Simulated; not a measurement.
C2H4Si, SMILES `C=C[SiH]` (charge 0, multiplicity 1).

Cartesian coordinates (Å):
SMILES: [SiH]C=C
```xyz
7

C     -1.0965    -0.0917     0.3428
C      0.0593     0.2137    -0.2621
Si     1.6053    -0.6216     0.3844
H     -1.1214    -0.7957     1.1728
H     -2.0534     0.3339     0.0478
H      0.0324     0.9234    -1.0869
H      2.5742     0.0379    -0.5988
```
Charge 0, spin multiplicity 1.

Frozen-core energies in cc-pVDZ from the program at a geometry from PBE0-D3(BJ)/def2-TZVP; the HF reference has <S^2> = 0.00 and the T1 diagnostic is 0.013.

| level | energy (Ha) |
|---|---|
| HF | -366.91718 |
| MP2 | -367.26474 |
| CCSD | -367.30836 |
| CCSD(T) | -367.32251 |

Question: Estimate the energies of CCSDT and CCSDT(Q), and give each level's difference from CCSDT(Q).

Answer: 
```tsv
level	energy (Ha)	difference from CCSDT(Q) (mHa)
MP2	-367.26474	59.82
CCSD	-367.30836	16.19
CCSD(T)	-367.32251	2.05
CCSDT	-367.32354	1.02
CCSDT(Q)	-367.32455	0.00
```
